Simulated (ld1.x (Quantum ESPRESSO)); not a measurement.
# californium: what ld1.x (Quantum ESPRESSO) 7.5 does with a changed input

Command:

```bash
ld1.x < Cf.in > Cf.out
```

Input:

```
&input
   title='Cf', zed=98., rel=1, dft='GGA', iswitch=3,
   config='[Rn] 5f9 6d1.5 7s1.5 7p0',
   nld=3, rlderiv=4.30, eminld=-6.0, emaxld=5.0, deld=0.02
 /
 &inputp
   pseudotype=1, tm=.true., lloc=1,
   nlcc=.true.,
   file_pseudopw='Cf.pp', file_wfcaegen='ae.wfc', file_wfcncgen='nc.wfc'
 /
3
6S  1  0   2.00   0.00  1.90  1.90  0.0
6D  3  2   1.50   0.00  3.95  3.95  0.0
6P  2  1   6.00   0.00  2.45  2.45  0.0
 &test
   configts(1)='6s2 6p6 6d1.5 7s1.5 7p0'
 /
```

Output:

```
Program LD1 v.7.5

 %%%%%%%%%%%%%%%%%%%%%%%%%%%%%%%%%%%%%%%%%%%%%%%%%%%%%%%%%%%%%%%%%%%%%%%%%%%%%%
     Error in routine set_dft_from_name (1):
     GGA: unrecognized dft
 %%%%%%%%%%%%%%%%%%%%%%%%%%%%%%%%%%%%%%%%%%%%%%%%%%%%%%%%%%%%%%%%%%%%%%%%%%%%%%

     stopping ...
```

**Question.** This input was made by a single change from one that runs to its end. What was changed?

**Answer.** The change: functional typed as GGA. The program refuses the input: "set_dft_from_name: GGA: unrecognized dft".
